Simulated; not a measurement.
Dynamic dipole polarisability and lines of the francium ion Fr+, [Rn]. Method: scalar-relativistic Kohn-Sham, LDA (Slater exchange, Perdew-Wang correlation), spin-unpolarised, spherical densities, finite nucleus; Fermi nuclear charge, rms radius of each element as measured or else 0.836 A^(1/3) + 0.57 fm; computed with a radial shooting solver on a logarithmic mesh with Libxc functionals. Time-dependent linear response with the Hartree and adiabatic LDA kernel, continuum included through the Sternheimer equations, no spin-orbit coupling, so fine structure and intercombination lines are absent. Lines are the poles of the dipole polarisability below minus the highest occupied eigenvalue, found on a grid refined at the orbital gaps; the lowest seven at most are given, and weak or close lines can be missed. The first line takes the name of the lowest orbital gap if no other gap lies below it; otherwise a line is named after a gap within 0.6 % of it, if that gap stands alone.

photon energy (eV),alpha (bohr^3)
0,20.50
1.446,20.67
3.180,21.34
4.915,22.65
6.649,24.93
8.384,29.08
10.119,38.72
11.853,-75.83
13.588,61.09
15.323,-86.87

Lines (eV, oscillator strength): 11.714 (105.8 nm, 6p-7s), f = 0.503; 14.840 (83.55 nm, unassigned), f = 2.37; 15.737 (78.79 nm, 6p-8s), f = 0.168; 16.532 (74.99 nm, unassigned), f = 0.165; 16.933 (73.22 nm, unassigned), f = 0.134. Higher lines, where found, are left out when the end of the mesh affects them. Those listed give 58 % of the static polarisability (sum of f/w^2). Orbital energy gaps for comparison: 6p-7s 11.620 eV; 6p-6d 13.470 eV; 6p-8s 15.709 eV; 6p-7d 16.307 eV; 6p-9s 16.620 eV. At laser wavelengths: 1550 nm 20.55, 1064 nm 20.61, 780 nm 20.70, 532 nm 20.94, 355 nm 21.52, 266 nm 22.41, 193 nm 24.56 bohr^3.

The run behind this took 8.5 s of wall time on one thread (processor not recorded).
